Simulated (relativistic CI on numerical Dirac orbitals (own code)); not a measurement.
# Energy levels of Th3+

Computed by Dirac-Coulomb-Breit CI, separate exchange-only KLI orbitals for each configuration, a model potential for QED, unscaled Slater integrals (own radial code, finite nucleus).

Configuration list (outside the closed core [Rn]): 5f.

The lowest level is 5f 2F°_5/2, with 100 % of that term; Hund's rules for 5f give 2F° with J = 5/2, in agreement.

```csv
No.,Configuration,Term,J,E (cm⁻¹),%,Landé g,Lifetime (s),jj configuration (%)
1,5f,2F°,5/2,0.0,100,0.856,,5f5/2 (100)
2,5f,2F°,7/2,3835.4,100,1.143,1.54e+00,5f7/2 (100)
```

Energies count from the lowest computed level; ° marks odd parity; lifetimes are radiative, by E1, M1, E2, M2 decay to levels of this space only. Filled j subshells are mostly left out of the jj labels.

The mean weight of the leading LS term, summed over parents, in these 2 levels is 100 %, and that of the leading jj configuration (from the same eigenvectors) 100 %.

One configuration and one scale for all Slater integrals: terms of lower spin can come out thousands of cm⁻¹ low, and their order can be wrong. 1 of the 1 excited levels that our extract of the measured tables holds in this range could be paired (the sources list more); they are missed by 490 cm⁻¹ on average and 490 at most, and levels without a partner can miss by more.

Timing: the calculation behind this took 0.26 s of wall time on one thread (processor not recorded).
